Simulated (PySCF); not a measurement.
Fill in the blanks.

C6H6ClO3P.
SMILES with atom numbers: `[O:1]=[P:2]([OH:3])([OH:4])[c:5]1[cH:6][cH:7][c:8]([Cl:9])[cH:10][cH:11]1` (hydrogens: H12 on O3; H13 on O4; H14 on C6; H15 on C7; H16 on C10; H17 on C11)

Geometry (GFN2-xTB, Å), atoms numbered from 1 in this order:
```
atom  x, y, z in Å
O1    -2.457   -0.399    1.781
P2    -1.946    0.235    0.562
O3    -2.109    1.833    0.559
O4    -2.743   -0.201   -0.764
C5    -0.212   -0.016    0.124
C6     0.592   -0.792    0.941
C7     1.922   -0.989    0.616
C8     2.428   -0.400   -0.534
Cl9    4.086   -0.642   -0.949
C10    1.627    0.379   -1.357
C11    0.300    0.569   -1.022
H12   -2.508    2.112    1.384
H13   -3.409   -0.848   -0.533
H14    0.164   -1.235    1.828
H15    2.563   -1.590    1.242
H16    2.043    0.827   -2.246
H17   -0.349    1.170   -1.641
```

```csv
property,level,value
point group of the GFN2-xTB geometry,GFN2-xTB,Cs
"rotational constants A, B, C of the GFN2-xTB geometry",GFN2-xTB,?
dipole moment,PBE0/pcSseg-1,0.80 D
HOMO energy,PBE0/pcSseg-1,-7.59 eV
LUMO energy,PBE0/pcSseg-1,?
13C chemical shifts (computed TMS as zero) by class,GIAO PBE0/pcSseg-1,"150.5 (C8), 136.9 (C6/C11), 134.3 (C5), 134.3 (C7/C10) ppm"
1H chemical shifts (computed TMS as zero) by class,GIAO PBE0/pcSseg-1,?
"isotropic shieldings of nuclei other than C and H, by class",GIAO PBE0/pcSseg-1,"187 (O1), 212 (O3/O4), 300 (P2), 699 (Cl9) ppm"
```

Electronic properties: PySCF, gas phase, density fitting. GFN2-xTB frequencies show an imaginary mode (99i cm⁻¹), so this geometry is no minimum at that level. NMR classes are plain means over equivalent atoms (diastereotopic ones count apart unless rotation or inversion swaps them), as if these changed places fast; in this geometry the members of some classes differ.

(1) What are the 1H chemical shifts (computed TMS as zero) by class?

(2) Give the rotational constants A, B, C of the GFN2-xTB geometry.

(3) The LUMO energy?

Results:

(1) 8.01 (H14/H17), 7.69 (H15/H16), 3.49 (H12/H13) ppm.

(2) 2.541, 0.388, 0.364 GHz.

(3) -1.23 eV.

The rotational constants make it an asymmetric top with κ = (2B − A − C)/(A − C) = -0.98, nearer the prolate limit (−1). With B = h/(8π²I), that is 505.379 GHz u Å² over I, the principal moments of inertia are 198.9, 1304.0 and 1389.0 u Å² (most abundant isotopes); the inertial defect Ic − Ia − Ib is -113.9 u Å² (zero for a rigid planar frame, negative otherwise). The dipole matches unit charges of opposite sign 0.17 Å apart (1 e·Å = 4.8032 D).

One conformer stands for the species.

Time and hardware: the PBE0/pcSseg-1 NMR shielding run behind this (17 atoms in its input) took 58 s of wall time on one thread (processor not recorded).
